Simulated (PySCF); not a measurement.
**Finite-field polarisability of Mo⁺ (molybdenum, charge +1)**

[Kr] 4d5, high-spin 6S determinant. Calculation: PySCF 2.14, in aug-cc-pVDZ-PP with ECP28MDF (5s5p4d2f, 54 functions); a scalar-relativistic core potential. Frozen: 4s2 4p6. Energy changes in a uniform field (μhartree):

| axis | F (au) | HF | MP2 | CCSD | CCSD(T) |
| --- | --- | --- | --- | --- | --- |
| x | 0.0034 | -101.357 | -105.895 | -107.308 | -107.852 |
| x | 0.0068 | -405.976 | -424.227 | -429.930 | -432.121 |

Q: Derive α along x at CCSD(T) from the two fields.

A: With ΔE = −αF²/2 − γF⁴/24, α = −(16 ΔE(F) − ΔE(2F))/(6F²) = 18.65 bohr³.

Q: And the mean polarisability at each level?

A: HF 17.53, MP2 18.31, CCSD 18.56, CCSD(T) 18.65 bohr³.

A double-zeta set is small for polarisabilities.
